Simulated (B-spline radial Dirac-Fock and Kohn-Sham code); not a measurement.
## Photoabsorption cross section of Db by shell

System: the free dubnium atom in the configuration [Rn] 5f14 6d3 7s2 (predicted ground configuration).

The run's input, task.json:

```json
{"items": [{
  "Z": 105,
  "q": 0,
  "cfg": [[1, 0, 2], [2, 0, 2], [2, 1, 6], [3, 0, 2], [3, 1, 6], [3, 2, 10], [4, 0, 2], [4, 1, 6], [4, 2, 10], [4, 3, 14], [5, 0, 2], [5, 1, 6], [5, 2, 10], [5, 3, 14], [6, 0, 2], [6, 1, 6], [6, 2, 3], [7, 0, 2]],
  "A": 268,
  "rrms": 5.9599,
  "do": ["binding", "quiet", "photo", "scan"],
  "hv": [21.22, 40.81, 60, 80, 100, 150, 200, 300, 400, 600, 800, 1000, 1253.6, 1486.9, 2000, 2984.4, 4000, 5414.7, 6000, 8047.8, 9251.7, 12000, 15000, 17479.3, 22162.9, 30000, 40000, 59318.2, 80000, 100000, 150000, 200000]
}]}
```

Run with: `python xray_run.py task.json out`

The computed values come from a radial B-spline solver: Dirac-Hartree-Slater photoionisation with all multipoles and Dirac-Fock thresholds.

Computed thresholds (eV): K 160730.3, L1 31890.7, L2 30872.1, L3 23396.4, M1 8461.8, M2 7993.1, M3 6199.5, M4 5486.1, M5 5159.2, N1 2361.3, N2 2140.1, N3 1638.9, N4 1295.6, N5 1209.4, N6 756.4, N7 732.4, O1 579.1, O2 483.6, O3 350.7, O4 210.3, O5 190.6, O6 29.64, O7 26.39, P1 93.43, P2 60.86, P3 37.31, P4 5.90, P5 5.11, Q1 7.58.

```tsv
photon energy (eV)	total (b)	K (%)	L (%)	M (%)	N (%)	O (%)	P (%)	Q (%)
21.22	1.777e+07	–	–	–	–	–	94.0	6.0
40.81	1.229e+07	–	–	–	–	18.1	80.8	1.2
60	1.010e+07	–	–	–	–	65.4	34.1	0.6
80	1.858e+07	–	–	–	–	80.5	19.4	0.2
100	2.513e+07	–	–	–	–	91.4	8.5	0.1
150	1.490e+07	–	–	–	–	95.5	4.4	0.1
200	3.841e+06	–	–	–	–	91.5	8.3	0.2
300	702900	–	–	–	–	79.4	20.1	0.5
400	973400	–	–	–	–	90.6	9.2	0.2
600	1.065e+06	–	–	–	–	95.1	4.8	0.1
800	1.249e+06	–	–	–	32.6	64.5	2.8	0.1
1000	3.754e+06	–	–	–	82.8	16.5	0.7	0.0
1253.6	2.725e+06	–	–	–	82.9	16.4	0.7	0.0
1486.9	2.147e+06	–	–	–	83.6	15.7	0.7	0.0
2000	1.254e+06	–	–	–	83.5	15.7	0.8	0.0
2984.4	536600	–	–	–	82.6	16.4	0.9	0.0
4000	273400	–	–	–	81.8	17.1	1.1	0.0
5414.7	294000	–	–	54.5	36.7	8.2	0.6	0.0
6000	316200	–	–	66.8	26.7	6.0	0.5	0.0
8047.8	184800	–	–	72.2	22.1	5.2	0.5	0.0
9251.7	136100	–	–	73.4	21.1	5.0	0.5	0.0
12000	71120	–	–	73.3	21.0	5.1	0.5	0.0
15000	40580	–	–	73.2	21.0	5.2	0.6	0.0
17479.3	27560	–	–	73.1	20.9	5.3	0.7	0.0
22162.9	15020	–	–	73.1	20.8	5.4	0.7	0.0
30000	15210	–	54.7	33.1	9.4	2.5	0.4	0.0
40000	12280	–	73.3	19.5	5.5	1.5	0.2	0.0
59318.2	4505	–	74.0	18.9	5.4	1.4	0.2	0.0
80000	2074	–	74.3	18.7	5.3	1.4	0.2	0.0
100000	1157	–	74.4	18.6	5.3	1.4	0.3	0.0
150000	400.0	–	74.5	18.5	5.3	1.5	0.3	0.0
200000	701.5	73.0	20.1	5.0	1.4	0.4	0.1	0.0
```
